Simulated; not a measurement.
Basis-set extrapolation for CH7BN2O (`COB(N)N`) (PBE0-D4/def2-TZVP geometry, frozen core, the Gaussian-basis code of the program). Multiplicity 1, RHF reference.

```tsv
	def2-TZVPP	def2-QZVPP
HF	-250.629349	-250.641961
MP2 correlation	-0.935405	-1.003376
CCSD(T) correlation	-1.004934	not run
```

Energies in hartree. Use E(X) = E(∞) + A·exp(−7.88·√X) for Hartree–Fock and E(X) = E(∞) + B·X^(−2.97) for correlation, with X = 3 and 4, and add CCSD(T) minus MP2 of the smaller set to the MP2 limit.

Q: What is the CCSD(T) energy at the basis-set limit?

A: HF limit: -250.641961 + (-0.012612) × 0.13774 = -250.64370. MP2 limit: -1.003376 + (-0.067971) × 0.74074 = -1.05372. Higher-order term: -1.004934 − (-0.935405) = -0.06953. Total: -251.76695 hartree, 3.61 eV below CCSD(T)/def2-TZVPP.

Wall-clock times of runs on this molecule (12 atoms): PBE0-D4/def2-TZVPP single point, 1.9 s; CCSD(T)/def2-TZVPP single point, 2.3 min. They ran on 4 threads of Arm Neoverse V2. The hosts were shared, and the program was a development build.
